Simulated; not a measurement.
Born–Oppenheimer molecular dynamics of C2H6ClNOSi (12 atoms, charge 0, multiplicity 1). It starts at the highest image of a converged band. Of that band: Neighbouring images differ by up to 1.7 eV, so the band resolves the path poorly. A vibrational analysis at the climbing image gives 2 clearly imaginary modes (1893i, 46i cm⁻¹): a point of higher order, so a lower path passes nearby.

Level of theory: RKS B3LYP-D4/def2-SVP.

- ensemble: NVE (velocity Verlet)
- time step: 0.5 fs
- steps asked: 200
- starting velocities drawn for: 300 K
- seed: 11585

First frame:

```xyz
12
Properties=species:S:1:pos:R:3
N 2.157 0.862 -0.854
C 1.034 0.235 -0.626
O 0.842 -0.584 -1.607
Si -0.243 0.321 0.794
C -1.645 -0.848 0.318
Cl -2.918 -0.832 1.606
H 2.574 1.579 -0.266
H 1.987 0.026 -1.889
H 0.410 -0.111 2.058
H -0.730 1.720 0.929
H -2.110 -0.547 -0.632
H -1.282 -1.878 0.202
```

Task: What does the run give?

Result: The run went to its last step.

| Item | Value |
| --- | --- |
| steps done | 200 |
| time covered | 100 fs |
| mean temperature over the second half | 840 K |
| spread of the potential energy over the second half | 19.7 meV per atom |
| mean potential energy of the second half above the start | -58.3 meV per atom |

The conserved energy stayed within 0.69 meV per atom of its start (net change 0.15 meV per atom), so the integration is sound. The system heated up, since it started high on the potential surface and ran downhill. A run of 0.1 ps of so small a system gives no equilibrium averages. The orbitals stay closed-shell, which can raise the energy where a bond breaks towards radicals; this wasn't checked here.

Task: What happens to the structure?

Result: The step under study would form O3–H8 and break N1–H8. These pairs go: O3–H8 1.33 → 2.51 Å, N1–H8 1.34 → 1.12 Å. In the last frame they stand as before the step (other bonds may differ from the relaxed reactants and products). It ends as one piece, C2H6ClNOSi. Pairs count as bonded within 1.25 times the sum of covalent radii (0.12 Å more for H–H). This is one draw of velocities; another would differ in detail.

Task: How do temperature and energy run in time?

Result: 
```csv
time (fs),T (K),potential energy less start (eV),conserved less start (meV/atom)
0.0,300,0.000,0.00
8.0,1004,-0.911,-0.12
16.0,1173,-1.134,-0.46
24.0,629,-0.424,0.07
32.0,497,-0.254,0.06
40.0,1444,-1.485,-0.52
48.0,994,-0.900,-0.25
56.0,589,-0.373,0.01
64.0,879,-0.752,-0.33
72.0,998,-0.902,-0.05
80.0,451,-0.195,0.02
88.0,937,-0.827,-0.36
96.0,930,-0.814,-0.01
```

Time of the run: 13 min on 2 threads of Arm Neoverse V1 (shared host), peak memory 0.3 GiB.
